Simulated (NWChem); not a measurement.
CH₄N₂O₂Si; SMILES N[Si@@]1(O)N=CO1

```xyz
10

N     -1.2671     1.3957     0.2128
Si     0.0305     0.3290     0.1369
O      1.3914     1.2422     0.0548
N     -0.1088    -1.1511     1.1019
C     -0.0536    -1.7378    -0.0387
O      0.0861    -0.9246    -1.1155
H     -1.2209     2.3470    -0.1278
H     -2.1751     1.1268     0.5669
H      2.1774     0.8079    -0.2901
H     -0.1090    -2.8203    -0.2389
```
Atoms are numbered in this order, from 1.

All runs: NWChem. All runs use the structure optimised with PBE0/def2-SVP. B3LYP is NWChem's, with the RPA form of VWN correlation. Atomic charges in e: unrestrained fits to the electrostatic potential beside Mulliken populations; buried atoms are poorly determined by the fit.

Question: What does the run give for B3LYP/def2-SVP? Quantities: ESP N1; Mulliken N1; ESP Si2; Mulliken Si2; ESP O3; Mulliken O3; ESP N4; Mulliken N4; ESP C5; Mulliken C5; relative RMS misfit of the potential (%).

Answer: 
```yaml
ESP N1: -1.01
Mulliken N1: -0.33
ESP Si2: 1.42
Mulliken Si2: 0.74
ESP O3: -0.73
Mulliken O3: -0.36
ESP N4: -0.82
Mulliken N4: -0.36
ESP C5: 0.58
Mulliken C5: 0.25
relative RMS misfit of the potential (%): 19
```
